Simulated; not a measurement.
Pa XLIV, configuration [Kr] 4d10 4f2.

Calculated with a radial shooting solver on a logarithmic mesh with Libxc functionals: scalar-relativistic Kohn-Sham, PBE, spin-unpolarised, spherical densities, point nucleus.

Energy parts (eV):
total: -709210.32
kinetic: 836557.95
electron-nucleus: -1702116.69
Hartree: 166854.85
exchange-correlation: -10506.43

Orbitals (lengths in bohr, moments of r in powers of bohr):
orbital  occ.  eigenvalue (eV)  <1/r>
1s          2        -114915.2  120.7
2s          2        -22909.62  28.41
2p          6        -19400.52  23.82
3s          2        -7132.582  10.54
3p          6        -6152.619  9.247
3d         10        -5301.617  8.583
4s          2        -3008.726  4.872
4p          6        -2663.950  4.370
4d         10        -2330.341  4.042
4f          2        -2009.712  3.781
5s          0        -1631.711  2.668
5p          0        -1485.315  2.446

The highest occupied level is 4f at -2009.7 eV. The density falls to 0.001 e/bohr^3 at r = 0.94 bohr.

The run behind this took 0.13 s on one thread (processor not recorded).
